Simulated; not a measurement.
```yaml
crystal:
  periodic: [false, false, false]
  atoms:
    - {symbol: Li, position_ang: [-0.425240, -1.138120, 0.219718]}
    - {symbol: Co, position_ang: [0.339483, 0.908580, -0.175369]}
    - {symbol: O, position_ang: [1.260607, -0.397654, -0.319713]}
    - {symbol: O, position_ang: [-1.174850, 0.627194, 0.275364]}
basis:
  gaussian: {orbitals: def2-TZVP, initial_orbitals: start.molden}
hamiltonian: {xc: pbe}
correlation: {method: rpa}
scf: {omitted_lower_state_checks: [starts]}
```

The file start.molden holds the orbitals of an earlier run on this structure, at another level or in another basis.

```sh
$ dft run in.yaml --threads 4 --pin off --events-out ev --progress --plain --max-ram 3916MiB
```

Shortened log:

```
Functional definition: PBE
995 factors; integrals over basis functions are off by at most 8.8e-4 eV
mean field evaluation 1: about -41917.3452 eV, gradient 1.1e1 eV
mean field evaluation 2: about -41917.6234 eV, gradient 3.9e-1 eV
mean field evaluation 4: about -41917.6194 eV, gradient 1.2e-2 eV
mean field evaluation 8: about -41917.6194 eV, gradient 8.1e-6 eV
mean field -41917.61937192 eV, -1540.4440991351 hartree, gradient 8.1e-6 eV, S^2 0.000000; 0 other end points of the search recorded, 0 dependent functions left out; unrestricted orbitals would lower it
mean field evaluation 16: about -41864.1008 eV, gradient 1.5e0 eV
mean field evaluation 32: about -41864.9742 eV, gradient 8.9e-2 eV
7 core orbitals not correlated: weight in the atoms' cores, before any rotation towards them, 1.000 or more for the frozen orbitals, at most 0.000 for the correlated occupied ones
reference -41858.85319449 eV, -1538.2844819478 hartree; 16, 16 occupied and 98, 98 virtual orbitals, 995 factors
Error: the energy between an occupied orbital and the lowest state that it is excited into in its spin channel is -0.0238 eV and must be positive: a state without a gap has no random-phase energy
```

(1) Can the result of this run be used?

Answers

(1) No. The run stopped with an error. The reference has no gap: an occupied orbital lies above an empty one, and the correlation energy can't be formed.

Cost: the calculation behind this (4 atoms in its input) lasted 4.8 s of wall time on 4 threads of Arm Neoverse V2. The host was shared, and the program was a development build.
